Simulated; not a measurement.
`CB[Se]C` + CH₄ → `C[Se]C` + `BC`  (formal exchange of groups at the Se–B bond)

Program: an electronic-structure code. Geometries: PBE0-D4/def2-TZVP. ΔE: electronic, gas phase. CCSD(T)/CBS is the MP2 limit (def2-TZVPP, def2-QZVPP) plus CCSD(T) − MP2 in def2-TZVPP, frozen cores. This one scheme is used for every species. DFT in def2-TZVPP. For Se outer-core shells are correlated without core-valence functions, which leaves a few kJ/mol of doubt a bond. Scalar relativity is left out up to krypton. One conformer a species, not always the lowest.

`CB[Se]C`:

Cartesian coordinates in Å:
```
C 0.497 2.121 -0.072
B -0.025 0.662 -0.235
Se 0.587 -0.722 0.920
C -0.385 -2.275 0.253
H 0.958 2.453 -1.010
H -0.350 2.798 0.090
H 1.216 2.272 0.735
H -0.819 0.359 -1.080
H -1.007 -1.964 -0.583
H 0.332 -3.028 -0.070
H -1.003 -2.676 1.054
```

CH₄:

```xyz
5

C     0.000    0.000    0.000
H     0.653   -0.867   -0.094
H    -0.267    0.363   -0.992
H     0.517    0.787    0.548
H    -0.904   -0.283    0.538
```

`C[Se]C`:

```xyz
9

C     0.236    1.398   -0.315
Se   -0.560    0.351    1.112
C    -0.241   -1.394    0.327
H     1.290    1.147   -0.428
H     0.143    2.446   -0.031
H    -0.296    1.231   -1.251
H    -0.759   -1.482   -0.628
H     0.827   -1.563    0.195
H    -0.639   -2.134    1.020
```

`BC`:

Z-matrix (Å, degrees):
```
C
B 1 1.548
H 1 1.091 2 115.2
H 1 1.105 2 103.3 3 -114.8
H 1 1.091 2 115.2 3 130.4
H 2 1.199 1 120.9 3 -157.0
H 2 1.199 1 120.9 3 26.7
```

CCSD(T)/CBS gives +149.4 kJ/mol.

(1) Another level gave +150.3 kJ/mol. Which?
A. RPA@PBE/def2-TZVPP
B. LDA (SPW92)/def2-TZVPP
C. PBE0/def2-TZVPP
D. r2SCAN/def2-TZVPP

Largest T1 diagnostic among the species: 0.012.

## Answers

(1) C. PBE0 150.3, r2SCAN 154.6, RPA@PBE/def2-TZVPP 143.1, LDA (SPW92) 162.8 kJ/mol.

Leaving LDA and LC-ωPBE aside and taking each functional with its dispersion term where it has one, the values, not all of them listed here, spread over 13.3 kJ/mol, from ωB97X-V to r2SCAN-D4. LDA lies +9.5 kJ/mol from PBE without D4. From PBE to PBE0 (25 % exact exchange), in def2-TZVPP and without D4, ΔE moves by −3.0 kJ/mol. In def2-TZVPP, CCSD(T) changes the Hartree–Fock value by +18.6 kJ/mol (the triples alone add +3.8 kJ/mol) and MP2 changes it by +21.5 kJ/mol.

CCSD(T)/CBS has its own doubt, a few kJ/mol and more with outer-core shells, so smaller differences from it don't rank the levels.

Wall times of runs on species here (5 to 11 atoms): PBE0-D4/def2-TZVPP single point (4 runs), 0.25 to 2.2 s each; r2SCAN-D4/def2-TZVPP single point (4 runs), 0.6 to 3.1 s each; wB97X-V/def2-TZVPP single point (4 runs), 0.75 to 6 s each; PBE0-D4/def2-TZVP relaxation (4 runs), 0.85 to 50 s each; MP2/def2-QZVPP single point (2 runs), 15 to 20 s each; PBE0-D4/def2-TZVP vibrational analysis (4 runs), 1.7 s to 2 min each. They ran on 2 to 4 threads of Intel Xeon Platinum 8375C (where recorded). Some hosts were shared, so the times are rough. The program was a development build.
